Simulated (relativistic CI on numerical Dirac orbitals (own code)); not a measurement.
## Line list: Electric-dipole lines, Lv81+

Calculated at this level of theory: Dirac-Coulomb-Breit CI, KLI orbitals optimised for each configuration, QED by a radiative potential, unscaled Slater integrals (own radial code, finite nucleus).

Configurations in the expansion (outside the closed core [Ar] 3d10): 4s²4p⁵, 4s²4p⁴4d, 4s4p⁶, 4s²4p⁴4f, 4s4p⁵4d, 4s4p⁵4f, 4s²4p³4d4f, 4s4p⁴4d², 4p⁶4d, 4s²4p⁴5s, 4p⁶4f, 4p⁵4d², 4p⁴4d³, 4p⁴4d²4f, 4p⁴4d²5s. Double excitations out of closed p, d and f shells are left out; levels of such configurations are missing from the list, as are those of other unlisted configurations, and high levels can miss mixing partners.

```
λ vac (Å)                  Lower                   Upper   A (s⁻¹)  log gf  S velocity/length
   5.8883      4s²4p⁵ ²P°3/2 [1]    4s²4p⁴5s ²S1/2 [159]  5.39e+13   -0.25               0.95
   5.9285      4s²4p⁵ ²P°3/2 [1]    4s²4p⁴5s ²P3/2 [154]  1.05e+14    0.34               0.97
   5.9455      4s²4p⁵ ²P°3/2 [1]    4s²4p⁴5s ⁴P5/2 [153]  1.72e+13   -0.26               0.97
   8.2028      4s²4p⁵ ²P°3/2 [1]    4s²4p⁴4d ²P1/2 [107]  1.11e+14    0.35               0.94
   8.2133      4s²4p⁵ ²P°3/2 [1]    4s²4p⁴4d ²P3/2 [105]  5.62e+13    0.36               0.90
   8.2277      4s²4p⁵ ²P°3/2 [1]    4s²4p⁴4d ²D5/2 [102]  5.85e+13    0.55               0.93
   8.5909     4s²4p⁴4d ²F7/2 [7]    4s4p⁵4d ²D°5/2 [128]  1.57e+13    0.02               1.03
   8.6335     4s²4p⁴4d ²D3/2 [2]    4s4p⁵4d ²P°1/2 [120]  4.05e+13   -0.04               1.03
   8.6421     4s²4p⁴4d ²F7/2 [7]    4s4p⁵4d ²F°7/2 [127]  1.72e+13    0.19               1.05
   8.6530     4s²4p⁴4d ⁴F9/2 [8]    4s4p⁵4d ²F°7/2 [127]  4.45e+13    0.60               1.03
   8.6534     4s²4p⁴4d ⁴D5/2 [3]    4s4p⁵4d ²D°3/2 [122]  4.24e+13    0.28               1.04
   8.6787     4s²4p⁴4d ²F7/2 [5]    4s4p⁵4d ²F°5/2 [121]  5.77e+13    0.59               1.04
   8.6792     4s²4p⁴4d ⁴P1/2 [4]    4s4p⁵4d ²P°1/2 [120]  3.86e+13   -0.06               1.04
   8.7476    4s²4p⁴4d ²D5/2 [12]    4s4p⁵4d ²P°3/2 [130]  5.57e+13    0.41               1.05
   8.7548    4s²4p⁴4d ²D5/2 [10]    4s4p⁵4d ²D°5/2 [128]  4.84e+13    0.52               1.06
   8.7733     4s²4p⁴4d ²D3/2 [6]    4s4p⁵4d ²D°3/2 [122]  3.61e+13    0.22               1.07
   8.7826     4s²4p⁴4d ²F7/2 [7]    4s4p⁵4d ⁴D°7/2 [125]  1.42e+13    0.12               1.05
   8.7839     4s²4p⁴4d ²P1/2 [9]    4s4p⁵4d ²D°3/2 [126]  3.07e+13    0.15               1.04
   8.7891     4s²4p⁴4d ²D3/2 [6]    4s4p⁵4d ²F°5/2 [121]  2.28e+13    0.20               1.05
   8.7939     4s²4p⁴4d ⁴F9/2 [8]    4s4p⁵4d ⁴D°7/2 [125]  1.33e+13    0.09               1.05
   8.7952     4s²4p⁴4d ²D3/2 [2]    4s4p⁵4d ⁴D°5/2 [117]  1.11e+13   -0.11               1.04
   8.8090     4s²4p⁴4d ²F7/2 [7]    4s4p⁵4d ²D°5/2 [124]  3.37e+13    0.37               1.06
   8.8283     4s²4p⁴4d ²D3/2 [2]    4s4p⁵4d ⁴P°3/2 [115]  1.52e+13   -0.15               1.04
   8.8394     4s²4p⁴4d ²F7/2 [5]    4s4p⁵4d ²F°7/2 [118]  3.26e+13    0.48               1.07
   8.8400     4s²4p⁴4d ⁴D5/2 [3]    4s4p⁵4d ⁴D°5/2 [117]  2.75e+13    0.29               1.05
   8.8777      4s²4p⁵ ²P°3/2 [1]        4s4p⁶ ²S1/2 [60]  3.96e+13   -0.03               1.04
   8.9059     4s²4p⁴4d ⁴F9/2 [8]    4s4p⁵4d ⁴F°9/2 [123]  3.03e+13    0.56               1.07
   8.9250    4s²4p⁴4d ²D5/2 [12]    4s4p⁵4d ²F°7/2 [127]  1.82e+13    0.24               1.09
   21.971     4s²4p⁴4d ²D3/2 [6]    4s²4p⁴4f ²F°5/2 [18]  2.13e+12   -0.03               1.15
   21.989     4s²4p⁴4d ⁴D5/2 [3]    4s²4p⁴4f ²G°7/2 [15]  1.74e+12    0.00               1.16
   22.021     4s²4p⁴4d ²F7/2 [5]    4s²4p⁴4f ²G°9/2 [17]  2.34e+12    0.23               1.19
   22.439   4s²4p⁴4f ²F°7/2 [22]  4s²4p³4d4f ²G9/2 [100]  3.56e+12    0.43               0.79
   22.456      4s²4p⁵ ²P°3/2 [1]     4s²4p⁴4d ²D5/2 [12]  6.36e+12    0.46               0.86
   22.500   4s²4p⁴4f ²G°9/2 [17]  4s²4p³4d4f ²H11/2 [73]  5.26e+12    0.68               0.82
   22.522   4s²4p⁴4f ²F°5/2 [13]   4s²4p³4d4f ²F5/2 [70]  3.02e+12    0.14               0.80
   22.549   4s²4p⁴4f ²G°9/2 [19]  4s²4p³4d4f ⁴G11/2 [94]  2.44e+12    0.35               0.83
   22.686   4s²4p⁴4f ²G°7/2 [15]   4s²4p³4d4f ²G9/2 [71]  4.44e+12    0.53               0.83
   22.740      4s²4p⁵ ²P°3/2 [1]     4s²4p⁴4d ²P3/2 [11]  4.55e+12    0.15               0.78
   22.745  4s²4p⁴4f ⁴G°11/2 [20]  4s²4p³4d4f ⁴H13/2 [93]  4.29e+12    0.67               0.83
   22.840   4s²4p⁴4f ²G°7/2 [15]   4s²4p³4d4f ²G7/2 [69]  2.43e+12    0.18               0.82
   22.901   4s²4p⁴4f ²F°5/2 [18]   4s²4p³4d4f ²G7/2 [76]  3.26e+12    0.31               0.83
   23.400   4s²4p⁴4f ²F°7/2 [24]   4s²4p³4d4f ²G9/2 [98]  2.97e+12    0.39               0.87
   23.595   4s²4p⁴4f ²G°9/2 [19]  4s²4p³4d4f ⁴G11/2 [83]  1.91e+12    0.28               0.87
   28.699     4s²4p⁴4d ²F7/2 [7]    4s²4p⁴4f ²G°9/2 [19]  9.94e+11    0.09               1.19
   28.734     4s²4p⁴4d ⁴F9/2 [8]   4s²4p⁴4f ⁴G°11/2 [20]  1.15e+12    0.23               1.22
```

Terms are leading LS components. Brackets give the number of a level in order of energy, since labels repeat. The list gives strong lines, with weight on those to low levels, among the lowest 200 of 2351 levels, so that lines to higher ones, which can be the strongest, are missing. Levels whose partners in the same complex of configurations lie outside the list can be far off, and so can their lines. Rates are taken at the computed energies, electric ones in the length gauge. A velocity-to-length ratio far from 1 marks an uncertain rate.

At this charge energies of transitions that change n are usually good to better than 1 %, and those within a shell (Δn = 0) to a few per cent.

LS names give the leading component of a level, which can be under half, so a name can repeat, a term be missing and a line seem to break the LS rules.

Cost: the run behind this took 2.7 s (wall time) on one thread of Arm Neoverse N1. The host was shared with other jobs, which can slow a run.
